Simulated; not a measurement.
The numbers below are computed, except where a source is named.
All-electron atom: Th III in [Rn] 5f1 6d1. Code: a radial shooting solver on a logarithmic mesh with Libxc functionals. Model: scalar-relativistic Kohn-Sham, BLYP, spin-polarised, spherical densities, finite nucleus; open shells are filled with parallel spins first (spin-orbit coupling, left out, can overturn this in heavy ions); Fermi nuclear charge, rms radius 5.7848 fm.

Local quantities along the radius. ELF = 1/(1 + alpha^2) is the electron localisation function; alpha = (tau - tau_W)/tau_unif compares the Pauli kinetic energy density with that of the uniform gas (summed over spins). tau is taken from the large components.

```
   r/bohr * ELF (the largest magnitude, 0.999, reaches the edge; | marks zero)
 0.001214 |                                                      *
 0.001645 |                                                      *
 0.002247 |                                                      *
  0.00307 |                                                      *
 0.004194 |                                                      *
 0.005684 |                                                     *
 0.007765 |                                                    *
  0.01061 |                                             *
  0.01438 |                             *
  0.01964 |                  *
  0.02683 |                         *
  0.03637 |                                      *
  0.04968 |                                     *
  0.06788 |                     *
  0.09273 |                        *
   0.1257 |                                      *
   0.1717 |                         *
   0.2346 |                    *
   0.3179 |                                      *
   0.4343 |                            *
   0.5933 |                   *
   0.8041 |                                   *
    1.098 |                      *
    1.501 |                         *
     2.05 |                                   *
    2.779 |                   *
    3.796 |   *
    5.186 *
    7.028 *
```

On this mesh the ELF has minima near r = 0.020, 0.079, 0.20, 0.51, 1.3 bohr, which separate the shells, and maxima near 0.043 (0.74), 0.13 (0.70), 0.32 (0.71), 0.80 (0.66), 2.1 (0.66).

Self-consistent cycle (total energy in hartree, residual of the potential): 1: -26420.05057, 2e+01; 2: -26432.20037, 9e+00; 3: -26434.30332, 1e+00; 4: -26433.99952, 3e-01; 5: -26434.01554, 1e-01; 6: -26434.02796, 4e-02; 7: -26434.02837, 2e-03; 8: -26434.02839, 4e-04; 9: -26434.02839, 6e-05; 10: -26434.02839, 3e-05; 11: -26434.02839, 4e-06; 12: -26434.02839, 1e-06; 13: -26434.02839, 5e-08; 14: -26434.02839, 2e-08; 15: -26434.02839, 3e-09.

Cost: the run behind this took 0.39 s of wall time on one thread (processor not recorded).
